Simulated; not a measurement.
Reactions of CH5GeNOS, SMILES `O=C(S)[NH][GeH3]`.

Computed with an electronic-structure code on PBE0-D4/def2-TZVP structures; ΔE is electronic, products minus reactants. CBS: MP2 limit from def2 TZ/QZ plus the TZ coupled-cluster correction, frozen cores. This one scheme is used for every species. For Ge outer-core shells are correlated without core-valence functions, which leaves a few kJ/mol of doubt a bond. Scalar relativity is left out up to krypton. Each species was taken in one conformer, which may not be the lowest.

Problem. Order these by ΔE at CCSD(T)/CBS, lowest first. (Best estimate.)
A. `O=C(S)[NH][GeH3]` + `O[SiH2]F` → `F[SiH2][O][GeH3]` + `NC(=O)S`
B. `O=C(S)[NH][GeH3]` + `N=CBO` → `OB/C=[N]/[GeH3]` + `NC(=O)S`
C. `O=C(S)[NH][GeH3]` + `N[SiH3]` → `O=C(S)N[SiH3]` + `[NH2][GeH3]`
D. `O=C(S)[NH][GeH3]` + HCl → `[Cl][GeH3]` + `NC(=O)S`

Solution. D (-0.42 eV), A (-0.10 eV), C (+0.19 eV), B (+0.43 eV).

Largest T1 diagnostic: 0.015, for `NC(=O)S`.

Wall times of runs on species here: PBE0-D4/def2-TZVP vibrational analysis (9 runs), 1.5 s to 3.6 min each. They ran on 2 to 4 threads of Arm Neoverse V1 or Arm Neoverse V2 (where recorded). Some shared hosts; development build.
